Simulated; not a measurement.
Initial-state core-level shifts of the plutonium ion Pu+ when its valence configuration changes from [Rn] 5f6 7s1. All-electron calculation, scalar-relativistic Kohn-Sham, PBE, spin-polarised, spherical densities, point nucleus; open shells are filled with parallel spins first (spin-orbit coupling, left out, can overturn this in heavy ions). Program: a radial shooting solver on a logarithmic mesh with Libxc functionals. Shifts are changes of the shell-averaged eigenvalues in eV (positive: less bound).

| valence | 1s | 2p | 4d | 5p |
|---|---|---|---|---|
| 5f5 7s2 | -5.862 | -6.108 | -6.330 | -6.202 |
| 5f5 6d1 7s1 | -4.427 | -4.628 | -4.891 | -4.746 |
| 5f5 7s1 7p1 | -7.203 | -7.446 | -7.672 | -7.536 |
| 5f5 7s1.5 7p0.5 | -6.566 | -6.810 | -7.034 | -6.901 |
| 5f6 7p1 | -1.422 | -1.403 | -1.393 | -1.402 |
| 5f7 | +4.642 | +4.834 | +5.027 | +4.980 |
| 5f6.5 6d0.5 | +2.932 | +3.055 | +3.145 | +3.122 |
| 5f4 7p3 | -16.459 | -16.997 | -17.473 | -17.072 |
| 5f5.5 7s1 7p0.5 | -3.496 | -3.609 | -3.718 | -3.664 |

Time and hardware: 10 timed runs behind this took 0.48 to 0.55 s of wall time each (median 0.51 s), on one thread (processor not recorded).
